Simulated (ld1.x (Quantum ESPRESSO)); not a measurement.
## Which change was made? (At, TM)

astatine, norm-conserving Troullier–Martins (Kleinman–Bylander form), made with ld1.x (Quantum ESPRESSO) 7.5 (LDA (PZ), scalar-relativistic). Core [Xe] 4f14 5d10, reference 6s2 6p5. Waves: 6s (bound): rc 1.50 bohr; 6p (bound): rc 2.15 bohr; 6d channel at -0.15 Ry: rc 1.70 bohr. Local part: the d channel. Core correction: none.

Cutoffs, loose and tight: the cutoffs (Ry, on a coarse ladder) from which the occupation-weighted sum of valence levels, in a spherical-Bessel basis at the reference potential, stays within 10 and 1 mRy of its value at 400 Ry. They do not see the model core or the augmentation charge, which bear on the density cutoff. Test errors are all-electron minus pseudo excitation energies from the reference, over the configurations 6s2 6p4; 6s2 6p3; 6s2 6p2; 6s2 6p1; 6s2 6p4.5; 6s2 6p5.3; 6s1 6p6 (two spin-polarised tests are not counted in the largest error); variants that change the core or the reference have their own tests.

The base gives: outcome: generated; cutoff, loose: 60 Ry; cutoff, tight: 110 Ry; bound ghosts: s, p, d (extra level of the local part); largest test error (meV): +98.

(1) After one change the result is: outcome: generated; cutoff, loose: 60 Ry; cutoff, tight: 110 Ry; bound ghosts: s, p, d (extra level of the local part); largest test error (meV): -295. Which change was it?
A. wave 6s (bound): rc 1.50 bohr becomes 6s (bound): rc 1.38 bohr
B. functional PBEsol
C. core correction a·sin(br)/r model core inside 1.82 bohr

Results:

(1) C. The others give: functional PBEsol → outcome: generated; cutoff, loose: 60 Ry; cutoff, tight: 110 Ry; bound ghosts: s, p, d (extra level of the local part); largest test error (meV): -167 | wave 6s (bound): rc 1.50 bohr becomes 6s (bound): rc 1.38 bohr → outcome: generated; cutoff, loose: 80 Ry; cutoff, tight: 180 Ry; bound ghosts: s, p, d (extra level of the local part); largest test error (meV): +107.

Run times: 4 timed runs behind this took 4.1 to 7.2 s of wall time each, on one thread (processor not recorded).
